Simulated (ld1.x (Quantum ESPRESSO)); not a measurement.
**U (Z = 92): TM semilocal pseudisation with BP86, scalar-relativistic reference atom.**

```
Element                 : uranium
Generator               : ld1.x (Quantum ESPRESSO) 7.5
Type                    : norm-conserving Troullier–Martins (semilocal form)
Functional              : BP86
Relativity              : scalar-relativistic
Frozen core             : [Xe] 4f14 5d10
Valence charge          : 14
Reference configuration : 5f3 6s2 6p6 6d1 7s0 7p0 (charge +2)
Partial waves           : 6s (bound): rc 2.60 bohr; 6d (bound): rc 2.30 bohr; 5f (bound): rc 1.20 bohr; 6p (bound): rc 2.95 bohr
Local potential         : the p channel
Core correction         : Bessel-smoothed model core inside 1.05 bohr
```

Poles of the logarithmic derivatives, all-electron (AE) and pseudo (PS). s: poles at -4.5, 1.0 (AE) and -4.5, -0.5, 4.4 (PS) Ry. p: poles at -2.5, 2.6 (AE) and -2.5, 1.7 (PS) Ry. d: poles at -0.3 (AE) and -0.3, 4.6 (PS) Ry. f: poles at -1.1, 2.5 (AE) and -1.1, 2.5 (PS) Ry. Test radius 3.19 bohr.

- Cutoffs needed: 120 Ry and 160 Ry (the cutoffs (Ry, on a coarse ladder) from which the occupation-weighted sum of valence levels, in a spherical-Bessel basis at the reference potential, stays within 10 and 1 mRy of its value at 400 Ry)
- Ghost test: ghost state, extra bound levels that the all-electron valence spectrum of the same l lacks: p at -10.4 eV; the semilocal form is local in each channel, so this says nothing of the separable form that plane-wave codes build from it; a true bound ghost makes a file unfit for plane-wave use (spherical-Bessel basis up to 400 Ry, 20 bohr box)
- Configuration tests: 3 of 7 tests not solved or not reliable; not counted: 5f3 6s2 6p6 6d1 7s2 7p0 (pseudo-atom not self-consistent, printed error -16.1 eV); 5f3 6s2 6p6 6d1 7s1 7p1 (solver errors, printed error -22.5 eV); 5f3 6s2 6p6 6d1.5 7s1.5 7p0 (pseudo-atom not self-consistent, printed error -10.3 eV)

The calculation behind this took 4 s of wall time on one thread (processor not recorded).
